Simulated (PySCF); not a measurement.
## 29Si chemical shifts

PySCF 2.14 calculation with coordinates at the PBE0-D3(BJ)/def2-SVP level and shielding tensors at PBE0/pcSseg-1 (GIAO); non-relativistic, equivalent nuclei averaged, no solvent model, a single conformation.

Shieldings were converted by a linear fit to measured shifts: 29Si: δ = 279.39 − 0.832σ (rms 9.7 ppm, 87 shifts, 23.4 ppm with the 5 outliers that the fit left out vs TMS, solution or neat liquid). Occasional misses reach two or three times the rms, and more in compound classes unlike the fitted ones.

**Question.** Give the 29Si shifts of `[SiH3]O/C=C\Br`, `CCO[SiH2][SiH2][GeH3]`, `CO[Si@@H]([SiH3])[GeH2][CH3]`, `CC[O][GeH2][SiH2][SiH3]`, `C[C@@H]([SiH3])[SiH2][O][GeH3]`, `CCO[Si@H]([SiH3])[GeH3]`, `CO[Si@@H]([GeH3])C[SiH3]`, `C[Si@@H]([GeH3])C[SiH2]O`.

**Answer.** 
```tsv
compound	environment	δ (ppm)
[SiH3]O/C=C\Br	silicon bonded to O, 3 H	-38.9
[CH3:1][CH2:2][O:3][SiH2:4][SiH2:5][GeH3:6]	Si4: silicon bonded to O, Si, 2 H	-27.9
[CH3:1][CH2:2][O:3][SiH2:4][SiH2:5][GeH3:6]	Si5: silicon bonded to Ge, Si, 2 H	-101.8
[CH3:1][O:2][Si@@H:3]([SiH3:4])[GeH2:5][CH3:6]	Si3: silicon bonded to Ge, O, Si, H	-11.8
[CH3:1][O:2][Si@@H:3]([SiH3:4])[GeH2:5][CH3:6]	Si4: silicon bonded to Si, 3 H	-108.8
[CH3:1][CH2:2][O:3][GeH2:4][SiH2:5][SiH3:6]	Si5: silicon bonded to Ge, Si, 2 H	-99.9
[CH3:1][CH2:2][O:3][GeH2:4][SiH2:5][SiH3:6]	Si6: silicon bonded to Si, 3 H	-100.4
[CH3:1][C@@H:2]([SiH3:3])[SiH2:4][O:5][GeH3:6]	Si4: silicon bonded to C, O, 2 H	-19.6
[CH3:1][C@@H:2]([SiH3:3])[SiH2:4][O:5][GeH3:6]	Si3: silicon bonded to C, 3 H	-63.9
[CH3:1][CH2:2][O:3][Si@H:4]([SiH3:5])[GeH3:6]	Si4: silicon bonded to Ge, O, Si, H	-15.2
[CH3:1][CH2:2][O:3][Si@H:4]([SiH3:5])[GeH3:6]	Si5: silicon bonded to Si, 3 H	-106.5
[CH3:1][O:2][Si@@H:3]([GeH3:4])[CH2:5][SiH3:6]	Si3: silicon bonded to C, Ge, O, H	-2.2
[CH3:1][O:2][Si@@H:3]([GeH3:4])[CH2:5][SiH3:6]	Si6: silicon bonded to C, 3 H	-73.3
[CH3:1][Si@@H:2]([GeH3:3])[CH2:4][SiH2:5][OH:6]	Si5: silicon bonded to C, O, 2 H	-24.3
[CH3:1][Si@@H:2]([GeH3:3])[CH2:4][SiH2:5][OH:6]	Si2: silicon bonded to 2 C, Ge, H	-41.3
```

Relativistic effects, spin–orbit coupling among them, are left out; they matter for the fourth-row atoms present and their neighbours.

Cost: 8 timed runs behind this (PBE0/pcSseg-1 NMR shielding; inputs of 10 to 18 atoms) took 23 to 65 s of wall time each (median 49 s), on one thread of various Arm Neoverse processors. The hosts were shared with other jobs.
